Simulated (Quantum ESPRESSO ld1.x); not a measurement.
All-electron atom: At+ in [Hg] 6p3 6d1 (not the ground configuration). All-electron calculation, Dirac Kohn-Sham, revPBE, spin-unpolarised, spherical densities, point nucleus; open shells fill j = l - 1/2 first. Program: ld1.x of Quantum ESPRESSO 7.5.

Radial electron density D(r) = 4 pi r^2 rho(r):

```
   r/bohr * D(r) (the largest magnitude, 161, reaches the edge; | marks zero)
0.0008131 |   *
0.0009619 |    *
 0.001129 |     *
 0.001325 |       *
 0.001554 |         *
 0.001824 |           *
 0.002158 |             *
 0.002532 |                *
 0.002972 |                    *
 0.003487 |                       *
 0.004092 |                           *
 0.004841 |                               *
 0.005681 |                                   *
 0.006667 |                                      *
 0.007823 |                                         *
 0.009254 |                                          *
  0.01086 |                                          *
  0.01274 |                                         *
  0.01496 |                                       *
  0.01755 |                                      *
  0.02076 |                                     *
  0.02436 |                                       *
  0.02859 |                                          *
  0.03355 |                                               *
  0.03937 |                                                    *
  0.04658 |                                                      *
  0.05466 |                                                    *
  0.06414 |                                                *
  0.07527 |                                            *
  0.08833 |                                           *
   0.1045 |                                               *
   0.1226 |                                                   *
   0.1439 |                                                  *
   0.1689 |                                           *
   0.1982 |                                  *
   0.2344 |                             *
   0.2751 |                                *
   0.3228 |                                   *
   0.3788 |                                 *
   0.4446 |                         *
   0.5259 |                *
   0.6171 |           *
   0.7242 |         *
   0.8499 |        *
   0.9974 |       *
     1.18 |    *
    1.385 |   *
    1.625 | *
    1.907 | *
    2.255 |*
    2.647 |*
    3.106 *
    3.645 *
    4.277 *
     5.06 *
    5.938 *
    6.968 *
    8.177 *
    9.596 *
    11.35 *
    13.32 *
```

D(r) has 4 maxima, at r = 0.0101, 0.0470, 0.131, 0.333 bohr, and minima at 0.0203, 0.0835, 0.236 bohr, inside which lie 2.05, 11.00, 30.09 electrons.

Time and hardware: the calculation behind this took 1.9 s (wall time) on one thread (processor not recorded).
